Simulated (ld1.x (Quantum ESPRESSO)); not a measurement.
## Scattering properties, PAW potential for francium (Fr)

```
Element                 : Fr
Generator               : ld1.x (Quantum ESPRESSO) 7.5
Type                    : PAW
Functional              : PBEsol
Relativity              : fully relativistic
Frozen core             : [Xe] 4f14 5d10
Valence charge          : 9
Reference configuration : 6s2 6p6 7s1 7p0
Partial waves           : 6s (bound): rcut 2.25, rcutus 2.35 bohr; 7s (bound): rcut 2.25, rcutus 2.35 bohr; 6p (bound): rcut 2.95, rcutus 3.55 bohr; 7p (bound, empty): rcut 2.95, rcutus 3.55 bohr; 6d channel at 0.05 Ry: rcut 2.95, rcutus 3.60 bohr
Local potential         : all-electron potential smoothed inside 3.60 bohr (lloc = -1)
Core correction         : Bessel-smoothed model core, default radius (core density twice the valence density)
Augmentation charge     : GAUSS, radius 1.85 bohr
```

Open shells are filled in proportion to 2j + 1 (rel_dist='average').

The phase is arctan(r·u′/u) with u = r·R(r), unwrapped; energies in Ry, scanned from -4 to 5 Ry. A pole is an energy at which the radial function vanishes at the test radius. The pseudo phase is shifted by a multiple of π to meet the all-electron one at the reference energy, and phase errors are pseudo minus all-electron; the curves can meet again beyond the range given. Levels narrower than the energy grid can be missing from the lists of poles.

Question: For each channel, where are the poles, and over which energies does the pseudopotential scatter like the atom?

Answer:

```json
{"channel": "s", "radius (bohr)": "3.92", "reference energy (Ry)": "-0.16", "poles, all-electron": "-2.06, 1.37", "poles, pseudo": "-2.06, 1.38", "unbroken range about the reference energy with phases within 0.05 rad": "the whole range", "phase error 1 Ry above the reference energy (rad)": "+0.001"}
{"channel": "p1/2", "radius (bohr)": "3.92", "reference energy (Ry)": "-0.05", "poles, all-electron": "-1.07, 2.10", "poles, pseudo": "-1.07, 1.25", "unbroken range about the reference energy with phases within 0.05 rad": "below 0.3", "phase error 1 Ry above the reference energy (rad)": "-0.182"}
{"channel": "p3/2", "radius (bohr)": "3.92", "reference energy (Ry)": "-0.04", "poles, all-electron": "-0.66, 2.57", "poles, pseudo": "-0.67, 0.90", "unbroken range about the reference energy with phases within 0.05 rad": "below 0.3", "phase error 1 Ry above the reference energy (rad)": "-1.059"}
{"channel": "d3/2", "radius (bohr)": "3.92", "reference energy (Ry)": "0.05", "poles, all-electron": "0.69, 4.12", "poles, pseudo": "0.67, 4.66", "unbroken range about the reference energy with phases within 0.05 rad": "-0.1 to 1.4", "phase error 1 Ry above the reference energy (rad)": "-0.023"}
{"channel": "d5/2", "radius (bohr)": "3.92", "reference energy (Ry)": "0.05", "poles, all-electron": "0.77, 4.25", "poles, pseudo": "0.74, 4.07", "unbroken range about the reference energy with phases within 0.05 rad": "below 1.5", "phase error 1 Ry above the reference energy (rad)": "-0.015"}
```

The ghost test of this file was not conclusive.

Phases in the p3/2 channel:

```json
{"E (Ry)": "-4.00", "all-electron": "1.436", "pseudo": "1.417"}
{"E (Ry)": "-3.52", "all-electron": "1.426", "pseudo": "1.409"}
{"E (Ry)": "-3.04", "all-electron": "1.413", "pseudo": "1.397"}
{"E (Ry)": "-2.56", "all-electron": "1.395", "pseudo": "1.379"}
{"E (Ry)": "-2.08", "all-electron": "1.368", "pseudo": "1.352"}
{"E (Ry)": "-1.60", "all-electron": "1.317", "pseudo": "1.301"}
{"E (Ry)": "-1.12", "all-electron": "1.117", "pseudo": "1.096"}
{"E (Ry)": "-0.64", "all-electron": "-1.595", "pseudo": "-1.597"}
{"E (Ry)": "-0.16", "all-electron": "-1.804", "pseudo": "-1.805"}
{"E (Ry)": "0.32", "all-electron": "-2.022", "pseudo": "-2.061"}
{"E (Ry)": "0.80", "all-electron": "-3.018", "pseudo": "-4.576"}
{"E (Ry)": "1.28", "all-electron": "-4.330", "pseudo": "-4.947"}
{"E (Ry)": "1.76", "all-electron": "-4.575", "pseudo": "-5.227"}
{"E (Ry)": "2.24", "all-electron": "-4.670", "pseudo": "-5.979"}
{"E (Ry)": "2.72", "all-electron": "-4.729", "pseudo": "-7.085"}
{"E (Ry)": "3.20", "all-electron": "-4.781", "pseudo": "-7.466"}
{"E (Ry)": "3.68", "all-electron": "-4.843", "pseudo": "-7.611"}
{"E (Ry)": "4.16", "all-electron": "-4.958", "pseudo": "-7.685"}
{"E (Ry)": "4.64", "all-electron": "-5.403", "pseudo": "-7.731"}
```

The run behind this took 2.2 s of wall time on one thread (processor not recorded).
